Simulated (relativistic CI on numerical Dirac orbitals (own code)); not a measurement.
Energy levels of At16+

Computed by Dirac-Coulomb-Breit CI, separate exchange-only KLI orbitals for each configuration, model QED (radiative potential, 1s self-energy scaled to tabulated hydrogen-like ionisation energies), unscaled Slater integrals (own radial code, finite nucleus).

CI space (outside the closed core [Kr] 4d10): 4f14 5s2 5p6 5d, 4f14 5s2 5p6 5f, 4f14 5s2 5p5 5d2, 4f14 5s2 5p6 6s, 4f14 5s2 5p6 5g, 4f14 5s 5p6 5d2, 4f14 5s2 5p6 6p, 4f14 5s2 5p5 5d 5f, 4f14 5s2 5p6 6d, 4f14 5s2 5p5 5d 5g, 4f14 5s 5p6 5d 5f, 4f14 5s2 5p5 5d 6s, 4f14 5s2 5p6 7s, 4f14 5s2 5p6 6f, 4f14 5s2 5p6 7p, 4f14 5s2 5p5 5d 6p, 4f13 5s2 5p6 5d2, 4f14 5s 5p6 5d 5g, 4f14 5s2 5p6 7d, 4f14 5s2 5p6 8s, 4f14 5s2 5p6 8p, 4f14 5p6 5d3, 4f14 5p5 5d4. Double excitations out of closed p, d and f shells are left out; levels of such configurations are missing from the list, as are those of other unlisted configurations, and high levels can miss mixing partners. These lack a partner that the ground configuration has and come out too high: 4f14 5s2 5p5 5d 5f, 4f14 5s2 5p5 5d 5g, 4f14 5s2 5p5 5d 6s, 4f14 5s2 5p5 5d 6p, 4f13 5s2 5p6 5d2.

The lowest level is 4f14 5s2 5p6 5d 2D_3/2, with 99 % of that term; Hund's rules for 4f14 5s2 5p6 5d give 2D with J = 3/2, in agreement.

```tsv
No.	Configuration	Term	J	E (cm⁻¹)	%	Landé g	Lifetime (s)
1	4f14 5s2 5p6 5d	2D	3/2	0	99	0.798	
2	4f14 5s2 5p6 5d	2D	5/2	45878	99	1.199	9.61e-04
3	5p5 5d2(3F)	4D°	1/2	599407	90	0.084	4.09e-09
4	5p5 5d2(3F)	4D°	3/2	601018	55	1.031	5.83e-09
5	5p5 5d2(3F)	4F°	5/2	614021	40	1.052	2.22e-09
6	4f14 5s2 5p6 6s	2S	1/2	617652	99	2.001	1.44e-07
7	5p5 5d2(3F)	4G°	7/2	623072	38	1.031	5.84e-09
8	5p5 5d2(3F)	4D°	5/2	638441	43	1.298	1.58e-08
9	5p5 5d2(3P)	4P°	3/2	647339	37	1.407	8.02e-10
10	5p5 5d2(3P)	4D°	7/2	650033	51	1.304	3.28e-09
11	5p5 5d2(3F)	4G°	9/2	650626	71	1.186	1.99e-03
12	5p5 5d2(1D)	2D°	3/2	660041	41	1.051	3.19e-10
13	5p5 5d2(3P)	4P°	5/2	660898	41	1.227	2.66e-09
14	5p5 5d2(3F)	4G°	11/2	663816	61	1.201	2.62e-02
15	5p5 5d2(3F)	2G°	7/2	671809	46	1.056	8.81e-09
16	5p5 5d2(3P)	4P°	1/2	678768	36	1.649	5.78e-09
17	5p5 5d2(1D)	2F°	7/2	687114	42	1.179	2.55e-09
18	5p5 5d2(1D)	2D°	5/2	689295	41	1.177	2.56e-10
19	5p5 5d2(3P)	2D°	3/2	695514	33	1.317	1.64e-09
20	5p5 5d2(3F)	2G°	9/2	695895	47	1.183	1.18e-03
21	5p5 5d2(1G)	2H°	11/2	701742	61	1.160	7.18e-04
22	5p5 5d2(1D)	2D°	5/2	708386	40	1.159	1.91e-10
23	5p5 5d2(1D)	2F°	7/2	710711	40	1.222	2.09e-10
24	5p5 5d2(1G)	2F°	5/2	712767	36	0.953	3.21e-11
25	5p5 5d2(1G)	2G°	9/2	722530	57	1.112	3.39e-04
26	5p5 5d2(1D)	2P°	1/2	729575	61	1.214	1.81e-10
27	5p5 5d2(3P)	2D°	3/2	739985	36	0.846	4.76e-12
28	5p5 5d2(1D)	2F°	7/2	755708	38	1.163	2.18e-10
29	5p5 5d2(1S)	2P°	3/2	772678	65	1.258	5.75e-10
30	5p5 5d2(3P)	2P°	1/2	774534	45	0.674	7.48e-12
31	4f14 5s2 5p6 6p	2P°	1/2	796707	80	0.663	2.56e-12
32	5p5 5d2(1S)	2P°	3/2	807362	39	1.399	3.86e-12
33	5p5 5d2(3F)	2D°	5/2	810127	34	1.156	2.83e-12
34	4f14 5s2 5p6 5f	2F°	7/2	824546	59	1.104	2.97e-12
35	4f14 5s2 5p6 5f	2F°	5/2	828046	49	0.817	2.14e-12
36	4f14 5s2 5p6 6p	2P°	3/2	892868	99	1.333	5.04e-12
37	5p5 5d2(3F)	2F°	5/2	930404	44	0.771	1.28e-12
38	5p5 5d2(3F)	4G°	7/2	939408	45	1.023	1.30e-09
39	5p5 5d2(3P)	2D°	5/2	946967	32	1.078	1.26e-11
40	5p5 5d2(3P)	4D°	3/2	951142	39	1.094	8.32e-11
41	5p5 5d2(3P)	4P°	1/2	954752	40	1.669	1.17e-09
42	5p5 5d2(3F)	2G°	9/2	959591	39	1.062	2.39e-06
43	5p5 5d2(3P)	2P°	1/2	988403	58	0.700	1.18e-12
44	5p5 5d2(3F)	4D°	7/2	989835	40	1.248	3.02e-11
45	4f14 5s2 5p5 5d2	2D°	3/2	1004565	27	1.293	1.36e-11
46	5p5 5d2(3F)	2G°	9/2	1006172	44	1.088	2.22e-06
47	5p5 5d2(1D)	2F°	5/2	1014114	37	1.108	1.85e-09
48	5p5 5d2(3F)	2D°	3/2	1019867	74	0.852	6.49e-13
49	5p5 5d2(3F)	2D°	5/2	1042089	63	1.163	7.52e-13
50	5p5 5d2(1G)	2F°	7/2	1045179	67	1.088	8.66e-13
51	5p5 5d2(3P)	2P°	3/2	1048784	65	1.375	9.56e-13
52	5p5 5d2(1S)	2P°	1/2	1051742	89	0.667	1.97e-11
53	4f14 5s2 5p6 6d	2D	3/2	1161323	99	0.799	1.08e-11
54	4f14 5s2 5p6 6d	2D	5/2	1180752	99	1.200	1.40e-11
55	4f14 5s2 5p5 5d 6s	4P°	1/2	1218765	88	2.422	2.64e-11
56	4f14 5s2 5p5 5d 6s	4P°	3/2	1234076	71	1.567	2.74e-11
57	4f14 5s2 5p5 5d 6s	2P°	1/2	1242937	74	0.613	3.41e-12
58	4f14 5s2 5p5 5d 6s	4F°	7/2	1250653	53	1.222	7.43e-10
59	4f14 5s2 5p5 5d 6s	4F°	5/2	1250998	38	1.165	1.81e-11
60	4f14 5s2 5p5 5d 6s	2F°	5/2	1259391	49	1.102	3.77e-12
61	4f14 5s2 5p5 5d 6s	2D°	3/2	1260244	44	0.880	3.56e-12
62	4f14 5s2 5p5 5d 6s	4F°	9/2	1279316	100	1.333	1.57e-07
63	4f14 5s2 5p5 5d 6s	2D°	5/2	1292434	53	1.319	1.01e-11
64	4f14 5s2 5p5 5d 6s	2F°	7/2	1293627	83	1.158	3.74e-12
65	4f14 5s2 5p5 5d 6s	2D°	3/2	1297986	48	1.031	5.92e-12
66	5s 5d2(3F)	4F	3/2	1303987	60	0.453	2.89e-11
67	4f14 5s2 5p5 5d 6s	4D°	7/2	1312374	67	1.333	1.67e-11
68	5s 5d2(3F)	4F	5/2	1320429	55	1.047	2.01e-11
69	4f14 5s2 5p5 5d 6s	2D°	5/2	1322050	56	1.112	4.60e-12
70	5s 5d2(3P)	4P	1/2	1338552	54	2.508	3.90e-11
```

Energies count from the lowest computed level; ° marks odd parity; lifetimes are radiative, by E1, M1, E2, M2, E3 decay to levels of this space only. Percentages are summed over parent terms; the parents shown are those of the largest component, closed shells are left out there.

The mean weight of the leading LS term, summed over parents, in these 70 levels is 56 %, and that of the leading jj configuration (from the same eigenvectors) 87 %, so jj coupling describes them better and the LS labels are nominal.

At this charge energies of transitions that change n are usually good to better than 1 %, and those within a shell (Δn = 0) to a few per cent.

LS names give the leading component of a level, which can be under half, so a name can repeat, a term be missing and a line seem to break the LS rules.

Time and hardware: the calculation behind this took 2.7 s on one thread of Arm Neoverse V1. The host was shared with other jobs, which can slow a run.
